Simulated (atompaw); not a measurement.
**hafnium (Hf) PAW (atompaw): all-electron and pseudo phase curves**

* Element: Hf
* Generator: atompaw 4.2.0.5
* Type: PAW
* Functional: PBE
* Relativity: scalar-relativistic
* Frozen core: [Kr] 4d10 4f14
* Valence charge: 12
* Reference configuration: 5s2 5p6 5d2.5 6s1.5 6p0
* Partial waves: 5s (bound); 6s (bound); 5p (bound); 6p (bound, empty); 5d (bound); 5d channel at 2.1 Ry
* Local potential: bessel scheme, radius 1.95 bohr
* Core correction: smooth core density matched at 1.80 bohr
* Augmentation charge: besselshape compensation charge, radius 2.30 bohr; PAW radius 2.60 bohr; waves and projectors: bloechl

The phase is arctan(r·u′/u) with u = r·R(r), unwrapped; energies in Ry, scanned from -7 to 5 Ry. A pole is an energy at which the radial function vanishes at the test radius. The pseudo phase is shifted by a multiple of π to meet the all-electron one at the reference energy, and phase errors are pseudo minus all-electron; the curves can meet again beyond the range given. Levels narrower than the energy grid can be missing from the lists of poles.

```json
{"channel": "s", "radius (bohr)": "2.60", "reference energy (Ry)": "-0.36", "poles, all-electron": "-4.83, 2.80", "poles, pseudo": "-4.83, 2.71", "unbroken range about the reference energy with phases within 0.05 rad": "below 4.8", "phase error 1 Ry above the reference energy (rad)": "-0.003"}
{"channel": "p", "radius (bohr)": "2.60", "reference energy (Ry)": "-0.10", "poles, all-electron": "-2.41, 4.53", "poles, pseudo": "-2.41, 4.51", "unbroken range about the reference energy with phases within 0.05 rad": "the whole range", "phase error 1 Ry above the reference energy (rad)": "-0.000"}
{"channel": "d", "radius (bohr)": "2.60", "reference energy (Ry)": "-0.17", "poles, all-electron": "0.71", "poles, pseudo": "0.71", "unbroken range about the reference energy with phases within 0.05 rad": "the whole range", "phase error 1 Ry above the reference energy (rad)": "+0.000"}
```

Phases in the p channel:

```json
{"E (Ry)": "-7.00", "all-electron": "1.415", "pseudo": "1.415"}
{"E (Ry)": "-6.52", "all-electron": "1.408", "pseudo": "1.408"}
{"E (Ry)": "-6.04", "all-electron": "1.400", "pseudo": "1.400"}
{"E (Ry)": "-5.56", "all-electron": "1.391", "pseudo": "1.391"}
{"E (Ry)": "-5.08", "all-electron": "1.379", "pseudo": "1.379"}
{"E (Ry)": "-4.60", "all-electron": "1.364", "pseudo": "1.364"}
{"E (Ry)": "-4.12", "all-electron": "1.343", "pseudo": "1.343"}
{"E (Ry)": "-3.64", "all-electron": "1.310", "pseudo": "1.310"}
{"E (Ry)": "-3.16", "all-electron": "1.229", "pseudo": "1.229"}
{"E (Ry)": "-2.68", "all-electron": "-0.274", "pseudo": "-0.274"}
{"E (Ry)": "-2.20", "all-electron": "-1.681", "pseudo": "-1.681"}
{"E (Ry)": "-1.72", "all-electron": "-1.774", "pseudo": "-1.774"}
{"E (Ry)": "-1.24", "all-electron": "-1.833", "pseudo": "-1.833"}
{"E (Ry)": "-0.76", "all-electron": "-1.898", "pseudo": "-1.899"}
{"E (Ry)": "-0.28", "all-electron": "-1.991", "pseudo": "-1.991"}
{"E (Ry)": "0.20", "all-electron": "-2.154", "pseudo": "-2.154"}
{"E (Ry)": "0.68", "all-electron": "-2.516", "pseudo": "-2.516"}
{"E (Ry)": "1.16", "all-electron": "-3.329", "pseudo": "-3.330"}
{"E (Ry)": "1.64", "all-electron": "-4.056", "pseudo": "-4.056"}
{"E (Ry)": "2.12", "all-electron": "-4.360", "pseudo": "-4.361"}
{"E (Ry)": "2.60", "all-electron": "-4.503", "pseudo": "-4.503"}
{"E (Ry)": "3.08", "all-electron": "-4.584", "pseudo": "-4.585"}
{"E (Ry)": "3.56", "all-electron": "-4.639", "pseudo": "-4.640"}
{"E (Ry)": "4.04", "all-electron": "-4.679", "pseudo": "-4.680"}
{"E (Ry)": "4.52", "all-electron": "-4.712", "pseudo": "-4.713"}
{"E (Ry)": "5.00", "all-electron": "-4.741", "pseudo": "-4.742"}
```

Cost: the atompaw run behind this took 9.3 s on one thread (processor not recorded).
